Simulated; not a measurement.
Reactions of CH7FSiSn, SMILES `[CH3][SnH2][SiH2]F`.

Calculated with an electronic-structure code (gas phase, PBE0-D4/def2-TZVP geometries, no zero-point term in ΔE). CBS: MP2 limit from def2 TZ/QZ plus the TZ coupled-cluster correction, frozen cores. This one scheme is used for every species. Elements past krypton have def2 core potentials. For Ge, Sn outer-core shells are correlated without core-valence functions, which leaves a few kJ/mol of doubt a bond. Scalar relativity is left out up to krypton. One conformer a species, not always the lowest.

Problem. Order these by ΔE at CCSD(T)/CBS, lowest first. (Best estimate.)
A. `[CH3][SnH2][SiH2]F` + `C=CC(=C)C` → `C=CC(=C)CC` + `F[SiH2][SnH3]`
B. `[CH3][SnH2][SiH2]F` → `[CH3][SnH2][F]` + `[SiH2]`
C. `[CH3][SnH2][SiH2]F` + `COC[SiH2]O` → `COC[SiH2]F` + `[CH3][SnH2][SiH2]O`
D. `[CH3][SnH2][SiH2]F` + `[BH2][GeH2][OH]` → `[BH2][GeH2][O][SiH2]F` + `[CH3][SnH3]`
E. `[CH3][SnH2][SiH2]F` + `C=C[SiH](F)N[SiH2]Cl` → `C=C[SiH](F)N[SiH2]F` + `[CH3][SnH2][SiH2]Cl`
F. `[CH3][SnH2][SiH2]F` + `CN[SiH2]F` → `CN([SiH2]F)[SiH2]F` + `[CH3][SnH3]`
G. `[CH3][SnH2][SiH2]F` + NH₃ → `[CH3][SnH2][SiH2]N` + H–F
H. `[CH3][SnH2][SiH2]F` + `NC(F)S` → `CSC(N)F` + `F[SiH2][SnH3]`

Solution. D (-111.2 kJ/mol), F (-56.5 kJ/mol), E (-17.5 kJ/mol), C (+3.4 kJ/mol), H (+19.0 kJ/mol), A (+32.9 kJ/mol), G (+81.8 kJ/mol), B (+317.2 kJ/mol).

Largest T1 diagnostic: 0.014, for `[SiH2]`.

Wall-clock times of runs on species here: PBE0-D4/def2-TZVP vibrational analysis (12 runs), 0.9 s to 3.2 min each. They ran on 2 to 4 threads of various AMD EPYC and Arm Neoverse processors (where recorded), plus one NVIDIA H100 GPU for one of the runs. Some shared hosts and GPUs; development build.
